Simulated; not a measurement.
A set of 12 reactions (carbene extrusion), with CCSD(T)/CBS values in kJ/mol:

```json
{"reaction": "`CB1C=N1` → `B1C=N1` + `[CH2]` (triplet)", "ΔE": "487.1"}
{"reaction": "`C/C=C(\\F)[SiH3]` → `C=C(F)[SiH3]` + `[CH2]` (triplet)", "ΔE": "447.8"}
{"reaction": "`C#C[SiH2]CN` → `C#C[SiH2]N` + `[CH2]` (triplet)", "ΔE": "334.2"}
{"reaction": "`F[CH2][GeH2][Br]` → `[CH]F` + `[GeH3][Br]`", "ΔE": "376.3"}
{"reaction": "`C[O][Cd][Cl]` → `[CH2]` (triplet) + `[OH][Cd][Cl]`", "ΔE": "367.6"}
{"reaction": "`CI` → `[CH2]` (triplet) + HI", "ΔE": "434.7"}
{"reaction": "`[CH3][Al]([F])[CH2]F` → `[CH3][Al]([F])[F]` + `[CH2]` (triplet)", "ΔE": "167.3"}
{"reaction": "`C=C(C)C(O)=S` → `[CH2]` (triplet) + `C=CC(O)=S`", "ΔE": "450.4"}
{"reaction": "`CO[SiH2][SiH3]` → `[CH2]` (triplet) + `O[SiH2][SiH3]`", "ΔE": "382.7"}
{"reaction": "`C[S][SbH2]` → `[CH2]` (triplet) + `[SH][SbH2]`", "ΔE": "420.7"}
{"reaction": "`CBN[SiH2]C` → `BN[SiH2]C` + `[CH2]` (triplet)", "ΔE": "479.9"}
{"reaction": "`CC(F)C1=C[SiH2]1` → `CC1=C[SiH2]1` + `[CH]F`", "ΔE": "382.4"}
```

Isolated molecules relaxed with PBE0-D4/def2-TZVP; ΔE leaves out vibrations. CCSD(T)/CBS is the MP2 limit (def2-TZVPP, def2-QZVPP) plus CCSD(T) − MP2 in def2-TZVPP, frozen cores. This one scheme is used for every species. Functionals use def2-TZVPP. B3LYP here is the variant with VWN-RPA as its local correlation; programs differ in this. Triplets are unrestricted, without spin–orbit coupling. def2 core potentials past Kr. For Br, Cd, Ge, I, Sb outer-core shells are correlated without core-valence functions, which leaves a few kJ/mol of doubt a bond. Scalar relativity is left out up to krypton. One conformer a species, not always the lowest.

(1) Give the mean, mean absolute and largest difference (level minus CCSD(T)/CBS, kJ/mol) for: PBE-D4, r2SCAN-D4, PBE0-D4, B3LYP-D4, ωB97X-V, PBE, r2SCAN, PBE0, B3LYP, MP2/def2-TZVPP, SCS-MP2/def2-TZVPP, CCSD/def2-TZVPP, CCSD(T)/def2-TZVPP, CCSD/CBS(def2). (Best estimate.)

The largest T1 diagnostic in the set is 0.018, for `C=CC(O)=S` (customary mark 0.02).

CCSD(T)/CBS is a level of theory with its own doubt, and the functionals carry their triple-zeta basis error, so these figures describe this set and don't rank the functionals.

Answers

(1) Computed: 
```csv
level,mean,mean absolute,largest
PBE-D4,11.5,11.5,28.2
r2SCAN-D4,-13.5,19.9,-26.7
PBE0-D4,4.2,6.4,21.3
B3LYP-D4,-3.7,5.2,-9.9
ωB97X-V,11.2,11.2,24.5
PBE,5.2,5.8,23.6
r2SCAN,-15.2,21.0,-27.7
PBE0,-1.2,7.6,15.6
B3LYP,-13.7,13.7,-22.0
MP2/def2-TZVPP,3.9,5.8,22.1
SCS-MP2/def2-TZVPP,2.0,2.5,6.2
CCSD/def2-TZVPP,-20.3,20.3,-28.2
CCSD(T)/def2-TZVPP,-10.2,10.2,-16.0
CCSD/CBS(def2),-10.1,10.1,-12.5
```

Wall-clock times of runs on species here (2 to 15 atoms): PBE-D4/def2-TZVPP single point (26 runs), 0.4 to 4.6 s each on 2 to 4 threads; B3LYP-D4/def2-TZVPP single point (26 runs), 0.4 to 7.5 s each on 2 to 4 threads; wB97X-V/def2-TZVPP single point (26 runs), 0.9 to 12 s each on 2 to 4 threads; CCSD(T)/def2-QZVPP single point (6 runs), 2.6 s to 6 min each on 2 to 4 threads, plus one NVIDIA H100 GPU for one of the runs; PBE0-D4/def2-TZVP relaxation (26 runs), 2 to 77 s each on 2 to 4 threads; PBE0-D4/def2-TZVP vibrational analysis (22 runs), 1.9 s to 3.8 min each on 2 to 4 threads. They ran on various AMD EPYC, Arm Neoverse and Intel Xeon processors (where recorded). Some hosts and some GPUs were shared, and the program was a development build.
